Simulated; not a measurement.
`F[Si](F)(F)S[Si](F)(F)F`. Total charge 0; spin multiplicity 1.

```xyz
9

F     1.993   -1.202    0.745
Si    0.708   -0.520    1.329
F     0.961    1.029    1.370
F     0.498   -1.051    2.789
S    -1.022   -0.999    0.234
Si   -0.813    0.418   -1.305
F    -1.350    1.832   -0.893
F    -1.661   -0.087   -2.523
F     0.685    0.582   -1.746
```

Problem. List the harmonic frequencies (cm⁻¹, unscaled) at PBE0-D4/def2-TZVP. (Estimate.)

Solution. Computed: 22, 38, 79, 179, 181, 206, 221, 318, 318, 327, 331, 350, 381, 552, 560, 845, 891, 997, 998, 1008, 1019.

Problem. Is this a minimum?

Solution. Yes, all 21 modes are real.

Problem. Give the ideal-gas thermochemistry at 298.15 K and 1 bar (rigid rotor, harmonic oscillator; point group C2, symmetry number 2).

Solution. Zero-point energy 58.7 kJ/mol; H(298) − E = 88.8 kJ/mol; entropy 437.0 J/(mol·K), of which translation 175.1, rotation 121.6, vibration 140.3; G(298) − E = -41.4 kJ/mol. Modes under 100 cm⁻¹ are hindered rotations or soft bends, so the harmonic entropy is rough.

Wall times of runs on this molecule (9 atoms): PBE0-D4/def2-TZVP relaxation, 63 s; PBE0-D4/def2-TZVP vibrational analysis, 65 s. They ran on one NVIDIA H100 GPU, with 3 threads (processor not recorded). Some GPUs were shared, so the times are rough. The program was a development build.
